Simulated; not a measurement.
Basis sets compared for RhCl porphine (C₂₀H₁₂ClN₄Rh). The state is a singlet with charge 0. Geometry r2SCAN-D4/def2-SVP. The program on 2 threads of AMD EPYC 7R13 on a shared host and a share (18 GiB) of an NVIDIA H100 80GB HBM3; times are rough, and most runs start from earlier orbitals.

```csv
atom,x (Å),y (Å),z (Å)
C1,-2.610,3.161,1.257
C2,-1.436,3.857,1.204
C3,-0.411,2.919,0.817
C4,0.930,3.239,0.635
C5,1.936,2.353,0.265
C6,3.322,2.710,0.085
C7,3.978,1.574,-0.295
C8,2.994,0.520,-0.346
C9,3.260,-0.796,-0.710
C10,2.330,-1.828,-0.764
C11,2.632,-3.188,-1.140
C12,1.457,-3.883,-1.087
C13,0.436,-2.950,-0.677
C14,-0.909,-3.265,-0.521
C15,-1.911,-2.385,-0.126
C16,-3.301,-2.737,0.031
C17,-3.957,-1.600,0.409
C18,-2.969,-0.552,0.483
C19,-3.240,0.770,0.820
C20,-2.305,1.797,0.901
N21,-0.958,1.667,0.659
N22,-1.728,-1.056,0.175
N23,0.993,-1.711,-0.466
N24,1.763,1.012,0.018
H25,-3.605,3.525,1.513
H26,-1.262,4.913,1.409
H27,1.218,4.281,0.795
H28,3.726,3.711,0.235
H29,5.036,1.444,-0.522
H30,4.291,-1.039,-0.979
H31,3.624,-3.549,-1.408
H32,1.282,-4.937,-1.301
H33,-1.206,-4.296,-0.729
H34,-3.707,-3.735,-0.130
H35,-5.017,-1.467,0.623
H36,-4.279,1.025,1.039
Rh37,0.001,0.000,0.002
Cl38,-0.393,0.498,-2.174
```

In the def2 sets Rh takes a core potential; there is no spin–orbit coupling. Single mean-field runs in def2-SVP, def2-TZVP are fitted with def2-universal-jkfit. The restricted singlet is unstable towards broken spin symmetry in Hartree–Fock (as tested in another run); at PBE-D4/def2-TZVP, PBE0-D4/def2-SVP, PBE0-D4/def2-TZVP this wasn't settled.

Binding counts from free atoms (C triplet, N quartet, H doublet, Rh quartet, Cl doublet) in the same basis, without a counterpoise term.

```json
{"level": "PBE-D4/def2-SVP", "functions": "445", "energy (Eh)": "-1557.1404", "HOMO (eV)": "-5.05", "LUMO (eV)": "-3.66", "binding per atom (eV)": "5.73", "wall time": "4.9 s"}
{"level": "PBE0-D4/def2-SVP", "functions": "445", "energy (Eh)": "-1557.1639", "HOMO (eV)": "-5.88", "LUMO (eV)": "-2.75", "binding per atom (eV)": "5.54", "wall time": "5.5 s"}
```

Question: Estimate the rows for PBE-D4/def2-TZVP, PBE0-D4/def2-TZVP (with forces).

Answer: 
```json
{"level": "PBE-D4/def2-TZVP", "functions": "893", "energy (Eh)": "-1558.3620", "HOMO (eV)": "-5.13", "LUMO (eV)": "-3.75", "binding per atom (eV)": "5.63", "wall time": "9 s"}
{"level": "PBE0-D4/def2-TZVP (with forces)", "functions": "893", "energy (Eh)": "-1558.3781", "HOMO (eV)": "-5.88", "LUMO (eV)": "-2.82", "binding per atom (eV)": "5.45", "wall time": "14 s"}
```
